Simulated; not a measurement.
Consider the cleavage of the Si–B bond: `C[SiH2]BCCl` + NH₃ → `C[SiH2]N` + `BCCl`.

Calculated with an electronic-structure code (gas phase, PBE0-D4/def2-TZVP geometries, no zero-point term in ΔE). CCSD(T)/CBS adds triple-zeta CCSD(T) − MP2 to the extrapolated MP2 energy (def2 sets, frozen cores). This one scheme is used for every species. DFT in def2-TZVPP. Each species was taken in one conformer, which may not be the lowest. Close contacts that the SMILES don't draw, and that count in the energies: Cl···B 2.17 Å in `C[SiH2]BCCl`.

| level | ΔE (kJ/mol) |
| --- | --- |
| r2SCAN-D4 | -46.4 |
| ωB97X-V | -56.7 |
| B2PLYP | -61.9 |
| HF/def2-TZVPP | -98.5 |
| MP2/def2-QZVPP | -53.6 |
| SCS-MP2/def2-QZVPP | -62.5 |
| HF/CBS(def2) | -100.4 |
| MP2/CBS(def2) | -53.8 |

What does CCSD(T)/CBS give? (An estimate is asked.)

The program gave: -51.3 kJ/mol. The listed levels differ from it by 4.9, -5.4, -10.6, -47.2, -2.3, -11.2, -49.1, -2.5 kJ/mol.

Largest T1 diagnostic among the species: 0.011.

From PBE to PBE0 (25 % exact exchange), in def2-TZVPP and without D4, ΔE moves by −9.3 kJ/mol. The D4 term adds +9.6 kJ/mol with B3LYP and +5.6 kJ/mol with PBE0; it sums over pairs of atoms, weighted by their polarisabilities, and B3LYP, whose exchange is more repulsive, gets the larger term.

B3LYP here is the variant with VWN-RPA as its local correlation; programs differ in this.

CCSD(T)/CBS has its own doubt, a few kJ/mol and more with outer-core shells, so smaller differences from it don't rank the levels.

Wall-clock times of runs on species here (4 to 13 atoms): PBE0-D4/def2-TZVPP single point (4 runs), 0.46 to 4 s each on 2 to 4 threads; wB97X-V/def2-TZVPP single point (4 runs), 1.9 to 10 s each on 2 to 4 threads; MP2/def2-QZVPP single point (3 runs), 8.5 to 34 s each on 2 to 4 threads; PBE0-D4/def2-TZVP vibrational analysis (3 runs), 7.5 to 96 s each on 2 threads. They ran on AMD EPYC 7R13 or Arm Neoverse V1 (where recorded). Some hosts were shared, and the program was a development build.
